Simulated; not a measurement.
Isolated molecules relaxed with PBE0-D4/def2-TZVP; ΔE leaves out vibrations. CBS: MP2 limit from def2 TZ/QZ plus the TZ coupled-cluster correction, frozen cores. This one scheme is used for every species. Functionals use def2-TZVPP. One conformer a species, not always the lowest.

Consider the ligand exchange at the Si–C bond: `N=C([SiH3])[SiH2]N` + `O=CO` → `N[SiH2]OC=O` + `N=C[SiH3]`.

```csv
level,ΔE (kcal/mol)
B2PLYP,-25.6
SCS-MP2/def2-QZVPP,-26.2
```

**Question.** What does CCSD(T)/CBS give? (An estimate is asked.)

**Answer.** The calculation gave: -24.9 kcal/mol. The listed levels differ from it by -0.7, -1.3 kcal/mol.

Largest T1 diagnostic among the species: 0.016.

From PBE to PBE0 (25 % exact exchange), in def2-TZVPP and without D4, ΔE moves by −1.8 kcal/mol. The D4 term adds +1.4 kcal/mol with B3LYP and +0.8 kcal/mol with PBE0; it sums over pairs of atoms, weighted by their polarisabilities, and B3LYP, whose exchange is more repulsive, gets the larger term. In def2-TZVPP, CCSD(T) changes the Hartree–Fock value by +5.4 kcal/mol (the triples alone add +1.0 kcal/mol) and MP2 changes it by +5.1 kcal/mol.

B3LYP here is the variant with VWN-RPA as its local correlation; programs differ in this.

CCSD(T)/CBS has its own doubt, a few kJ/mol and more with outer-core shells, so smaller differences from it don't rank the levels.

Wall times of runs on species here (5 to 13 atoms): PBE0-D4/def2-TZVPP single point (4 runs), 1.4 to 4.1 s each on 2 to 4 threads; CCSD(T)/def2-QZVPP single point, 8 min on 2 threads. They ran on various AMD EPYC, Arm Neoverse and Intel Xeon processors. The hosts were shared, and the program was a development build.
